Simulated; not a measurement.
One elementary step

Start structure (GePH$_{7}$, closed shell), relaxed at PBE0-D4/def2-TZVP:

```csv
atom,x (Å),y (Å),z (Å)
Ge1,-1.4803,0.9530,-0.7128
H2,-0.9834,-0.4260,-1.1715
H3,-2.6561,1.3801,-1.6056
H4,-1.9490,0.8718,0.7447
H5,-0.3450,1.9756,-0.8408
H6,1.0123,-2.0457,1.0207
P7,1.5285,-0.7237,1.0066
H8,2.6654,-1.0697,1.7835
H9,2.2078,-0.9153,-0.2248
```

The step: GeH₄ + PH₃ → GePH₅ ([PH2][GeH3]) + H₂; bonds formed: Ge1–P7, H2–H6; bonds broken: Ge1–H2, H6–P7. Computed with an electronic-structure code (basis: def2-TZVPP and def2-QZVPP); correlated methods freeze the cores. Filled d shells of the heavier atoms are correlated. The def2 sets are not built for correlating such inner shells, so the correlated values are less sure here. Extrapolation: Hartree–Fock as exp(−7.88 √X), correlation as X^−2.97. Energies below are by CCSD(T) at an estimated basis limit (MP2 extrapolated from triple and quadruple zeta, plus CCSD(T) − MP2 in triple zeta).

(1) What are the electronic barrier and the energy of the step, from the start structure to the end structure? (To be estimated.)

The T1 diagnostic stays at or below 0.013.

Results:

(1) By the calculation: Barrier 2.785 eV; step energy -0.013 eV (downhill); reverse barrier, their difference, 2.798 eV. Barrier and step energy count from the start structure, the reverse barrier from the end structure.

The saddle point: One imaginary mode of 1489i cm⁻¹.
```tsv
pair	start (Å)	saddle (Å)	end (Å)
Ge1–P7	3.85	2.61	2.32
H2–H6	3.38	1.07	0.75
Ge1–H2	1.54	1.87	3.70
H6–P7	1.42	1.62	3.31
```

Zero-point energy (harmonic, PBE0-D4): ZPE is 1.486 eV at the start and 1.433 eV at the saddle, so the barrier goes from 2.785 to 2.733 eV.

Labels in which every atom is bracketed show which atoms are joined, not bond orders.

For scale, one of the runs: CCSD(T)/def2-TZVPP, 188 basis functions, launched by `dft run in.yaml --threads 2 --pin off --events-out ev --progress --plain --max-ram 4352MiB`. Hardware: 2 CPU threads of an Arm Neoverse V1, shared host. Wall time 53 s; peak host memory 1.9 GiB.
